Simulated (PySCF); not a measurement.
AlMe2(trop), C9H11AlO2.
Bonds: Al1–C2, Al1–C6, Al1–O10, Al1–O18, O10–C11, C11–C12, C11–C17, C12–C13, C13–C14, C14–C15, C15–C16, C16–C17, C17–O18. Hydrogens: H3, H4, H5 on C2; H7, H8, H9 on C6; H19 on C12; H20 on C13; H21 on C14; H22 on C15; H23 on C16.

Computed with PySCF, PBE0-D3(BJ)/def2-SVP geometry optimisation, gas phase.

**Question.** How far are the bound atoms from Al1?

**Answer.** 4 atoms: O10 1.884 Å, O18 1.885 Å, C6 1.957 Å, C2 1.958 Å. The nearest atom not counted as bound is H9, at 2.57 Å (others tie with it).

**Question.** List the angles at Al1.

**Answer.** 
```csv
angle,degrees,distance of the outer atoms (Å)
C2–Al1–C6,123.0,3.44
C6–Al1–O18,111.4,3.18
C2–Al1–O10,111.0,3.17
C6–Al1–O10,110.9,3.16
C2–Al1–O18,110.3,3.15
O10–Al1–O18,83.2,2.50
```

**Question.** Describe the arrangement about Al1 in numbers.

**Answer.** Angles from 83.2° to 123.0°; τ4 = (360° − α − β)/141° = 0.89 with α and β the two widest (0 for a square, 1 for a tetrahedron).

**Question.** What are the other bond lengths?

**Answer.** O10–C11, C17–O18 1.281 Å; C11–C12, C16–C17 1.405 Å; C11–C17 1.475 Å; C12–C13, C15–C16 1.390 Å; C13–C14, C14–C15 1.394 Å. (A selection.)

**Question.** Give some angles away from the centre.

**Answer.** Al1–O10–C11 114.8°, O10–C11–C12 120.0°, O10–C11–C17 113.6°, C12–C11–C17 126.4°, C11–C12–C13 130.2°, C12–C13–C14 129.9°, C13–C14–C15 127.1°.

**Question.** What are the rotational constants (commonest isotopes, rigid rotor)?

**Answer.** A = 1781, B = 503.1, C = 462.6 MHz: a near-prolate asymmetric top.

Point group: near C2, missed by 0.12 Å at most; the miss may be what the optimiser left on a soft mode. Charge 0, singlet. Whether it is a minimum is left open (no frequencies).

On 2 threads, Intel Xeon Platinum 8488C (x86_64), no GPU, shared host, this took 3.4 min wall, 8.2 min CPU and 1.5 GiB of memory at its peak. That covers the optimisation of the geometry.

One conformer stands for the species.
